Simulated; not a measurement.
A set of 12 reactions (ligand exchange), with CCSD(T)/CBS values in kJ/mol:

```tsv
reaction	ΔE
`FC[O][ZnH]` + `NCF` → `FC[NH][ZnH]` + `OCF`	45.3
`O[Si@H](F)C[Si@H](O)F` + `O[SiH](O)O` → `O[SiH](O)O[SiH](O)F` + `C[SiH](O)F`	-111.8
`C[Se][Al]([F])[F]` + H₂S → `[F][Al]([F])[SH]` + `C[SeH]`	3.9
`CO[Si](O)([SiH3])Cl` + `[SiH3]C[AsH2]` → `[SiH3]C[AsH][SiH3]` + `CO[SiH](O)Cl`	-32.6
`[Cl][In]([Cl])[SeH]` + NH₃ → `[NH2][In]([Cl])[Cl]` + H₂Se	101.4
`[OH][Ga]([F])[Cl]` + H–F → `[F][Ga]([F])[Cl]` + H₂O	-14.2
`COB(N)O` + CH₃NH₂ → `CNB(N)O` + CH₃OH	36.6
`C[SiH2][SiH](Cl)Cl` + `N=CF` → `C[SiH2]/N=C/F` + `Cl[SiH2]Cl`	-51.4
`FC[C]1=[C]([SiH3])[AlH]1` + `OB[SiH3]` → `[SiH3]BO[SiH3]` + `FC[C]1=[CH][AlH]1`	-59.3
`[F][InH][GeH3]` + HBr → `[GeH3][Br]` + `[F][InH2]`	-19.0
`O[SiH2][SiH3]` + `BS` → `BS[SiH3]` + `O[SiH3]`	-55.4
`CO[SiH2]Cl` + NH₃ → `CO[SiH2]N` + HCl	45.9
```

Isolated molecules relaxed with PBE0-D4/def2-TZVP; ΔE leaves out vibrations. CCSD(T)/CBS adds triple-zeta CCSD(T) − MP2 to the extrapolated MP2 energy (def2 sets, frozen cores). This one scheme is used for every species. Functionals use def2-TZVPP. B3LYP here is the variant with VWN-RPA as its local correlation; programs differ in this. def2 core potentials past Kr. For As, Br, Ga, Ge, In, Se outer-core shells are correlated without core-valence functions, which leaves a few kJ/mol of doubt a bond. Scalar relativity is left out up to krypton. Each species was taken in one conformer, which may not be the lowest.

(1) Give the mean, mean absolute and largest difference (level minus CCSD(T)/CBS, kJ/mol) for: r2SCAN-D4, B3LYP-D4, ωB97M-V, B2PLYP, r2SCAN, PBE0, B3LYP, MP2/def2-TZVPP, SCS-MP2/def2-TZVPP, CCSD(T)/def2-TZVPP, HF/def2-QZVPP, HF/CBS(def2), MP2/CBS(def2), CCSD/CBS(def2). (Best estimate.)

The largest T1 diagnostic in the set is 0.016, for `[F][InH2]` (customary mark 0.02).

CCSD(T)/CBS is a level of theory with its own doubt, and the functionals carry their triple-zeta basis error, so these figures describe this set and don't rank the functionals.

## Answers

(1) The calculation gave: 
```json
{"level": "r2SCAN-D4", "mean": "1.4", "mean absolute": "3.5", "largest": "6.7"}
{"level": "B3LYP-D4", "mean": "0.2", "mean absolute": "2.5", "largest": "5.6"}
{"level": "ωB97M-V", "mean": "-1.3", "mean absolute": "2.3", "largest": "-7.7"}
{"level": "B2PLYP", "mean": "-2.4", "mean absolute": "3.0", "largest": "-7.8"}
{"level": "r2SCAN", "mean": "1.1", "mean absolute": "3.4", "largest": "6.8"}
{"level": "PBE0", "mean": "2.4", "mean absolute": "4.8", "largest": "11.1"}
{"level": "B3LYP", "mean": "-1.8", "mean absolute": "3.9", "largest": "-7.7"}
{"level": "MP2/def2-TZVPP", "mean": "-2.7", "mean absolute": "3.2", "largest": "-9.3"}
{"level": "SCS-MP2/def2-TZVPP", "mean": "-4.2", "mean absolute": "4.5", "largest": "-11.3"}
{"level": "CCSD(T)/def2-TZVPP", "mean": "-0.9", "mean absolute": "1.9", "largest": "-4.2"}
{"level": "HF/def2-QZVPP", "mean": "-9.2", "mean absolute": "13.3", "largest": "-28.0"}
{"level": "HF/CBS(def2)", "mean": "-9.3", "mean absolute": "13.3", "largest": "-28.4"}
{"level": "MP2/CBS(def2)", "mean": "-1.8", "mean absolute": "3.7", "largest": "-11.1"}
{"level": "CCSD/CBS(def2)", "mean": "-1.1", "mean absolute": "1.4", "largest": "-4.5"}
```

Wall times of runs on species here (2 to 13 atoms): PBE0-D4/def2-TZVPP single point (47 runs), 0.15 to 14 s each on 2 to 4 threads, plus one NVIDIA H100 GPU for 3 of the runs; r2SCAN-D4/def2-TZVPP single point (47 runs), 0.45 to 9.1 s each on 2 to 4 threads, plus one NVIDIA H100 GPU for 3 of the runs; wB97M-V/def2-TZVPP single point (47 runs), 0.55 to 23 s each on 2 to 4 threads, plus one NVIDIA H100 GPU for 3 of the runs; CCSD(T)/def2-QZVPP single point (14 runs), 0.75 s to 5.7 min each on 2 threads, plus one NVIDIA H100 GPU for 3 of the runs; MP2/def2-QZVPP single point (31 runs), 3.5 to 48 s each on 2 to 4 threads, plus one NVIDIA H100 GPU for 4 of the runs; PBE0-D4/def2-TZVP vibrational analysis (37 runs), 0.8 s to 4.7 min each on 2 to 4 threads. They ran on various AMD EPYC, Arm Neoverse and Intel Xeon processors (where recorded). Some hosts and some GPUs were shared, so the times are rough. The program was a development build.
